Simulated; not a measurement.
Coulomb parameter of the 6d shell of neutral hassium in the model configuration [Rn] 5f14 6d7 7s1, as a second difference U = [E(n + 0.5) + E(n - 0.5) - 2 E(n)] / (0.5)^2 with all orbitals relaxed. "Bare": the charge of the atom changes with n. "Screened": the 7s shell takes up the change at fixed total charge, which measures U(6d,6d) + U(7s,7s) - 2 U(6d,7s). Method: Dirac Kohn-Sham, PBE, spin-unpolarised, spherical densities, finite nucleus; open shells are shared between the two j in proportion to 2j + 1; Fermi nuclear charge, rms radius 5.97 fm (estimated from 0.836 A^(1/3) + 0.57 fm); computed with a radial shooting solver on a logarithmic mesh with Libxc functionals.

| case | configuration | E - E(n) (eV) |
|---|---|---|
| start | [Rn] 5f14 6d7 7s1 | 0.000 |
| bare +0.5 | [Rn] 5f14 6d7.5 7s1 | -1.348 |
| bare -0.5 | [Rn] 5f14 6d6.5 7s1 | 3.266 |
| screened +0.5 | [Rn] 5f14 6d7.5 7s0.5 | 1.427 |
| screened -0.5 | [Rn] 5f14 6d6.5 7s1.5 | -1.354 |

U(bare) = 7.671 eV, U(screened by 7s) = 0.290 eV. The step up makes a negative ion, whose loosely bound charge lowers the bare value.

Run times: 5 timed runs behind this took 0.23 to 0.45 s of wall time each (median 0.23 s), on one thread (processor not recorded).
